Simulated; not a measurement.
The numbers below are computed, except where a source is named.
Species: the curium ion Cm4+. Configuration: [Rn] 5f6. Level of theory: non-relativistic Kohn-Sham, Tao-Mo meta-GGA, spin-polarised, spherical densities, point nucleus; open shells are filled with parallel spins first (spin-orbit coupling, left out, can overturn this in heavy ions); meta-GGA in the generalised Kohn-Sham scheme; relativity is left out, which matters for an element this heavy (a radial shooting solver on a logarithmic mesh with Libxc functionals).

Unscreened Slater integrals over Kohn-Sham orbitals (hartree). They are taken over the spin-up orbitals.

| integral | value |
|---|---|
| F0(5f,5f) | 0.85225 |
| F2(5f,5f) | 0.43211 |
| F4(5f,5f) | 0.28500 |
| F6(5f,5f) | 0.21029 |
| F0(5f,6p) | 0.62518 |
| F2(5f,6p) | 0.25918 |
| G2(5f,6p) | 0.13790 |
| G4(5f,6p) | 0.10770 |
| F0(5f,6s) | 0.66898 |
| G3(5f,6s) | 0.15034 |
| F0(5f,5d) | 0.95918 |
| F2(5f,5d) | 0.47598 |
| F4(5f,5d) | 0.31298 |
| G1(5f,5d) | 0.58085 |
| G3(5f,5d) | 0.36201 |
| G5(5f,5d) | 0.25942 |
| F0(6p,6p) | 0.53917 |
| F2(6p,6p) | 0.29831 |
| F0(6p,6s) | 0.56241 |
| G1(6p,6s) | 0.39067 |
| F0(6p,5d) | 0.65759 |
| F2(6p,5d) | 0.21262 |
| G1(6p,5d) | 0.054370 |
| G3(6p,5d) | 0.054789 |
| F0(6s,6s) | 0.59013 |
| F0(6s,5d) | 0.70944 |
| G2(6s,5d) | 0.075138 |
| F0(5d,5d) | 1.1195 |
| F2(5d,5d) | 0.59537 |
| F4(5d,5d) | 0.40703 |

Derived for the open shells (J is the average intra-shell exchange parameter used in DFT+U). 5f: F4/F2 = 0.660, F6/F2 = 0.487, J = (286 F2 + 195 F4 + 250 F6)/6435 = 0.03601 hartree.

Cost: the run behind this took 0.27 s on one thread (processor not recorded).
